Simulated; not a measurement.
`C[O][Al]([CH3])[F]`, charge 0, multiplicity 1.

(1) Give a relaxed structure at PBE0-D4/def2-TZVP (the Gaussian-basis code of the program). (An estimate is asked.)

## Answers

(1) The program gave:
Cartesian coordinates in Å:
```
C 0.6783 1.9643 -0.8896
O 0.1036 0.7115 -0.6539
Al 0.0543 -0.3841 0.6154
C -0.9043 -2.0526 0.4705
F 0.8565 0.0069 2.0079
H 1.3582 1.9096 -1.7460
H -0.1013 2.6959 -1.1259
H 1.2442 2.3347 -0.0272
H -0.2287 -2.9027 0.6000
H -1.6674 -2.1340 1.2493
H -1.3933 -2.1496 -0.5005
```
Point group Cs.
This is one stationary point; other conformers may exist.

Wall time of a run on this molecule: PBE0-D4/def2-TZVP vibrational analysis, 1.7 min. It ran on 4 threads of Arm Neoverse V2. Shared host; development build.
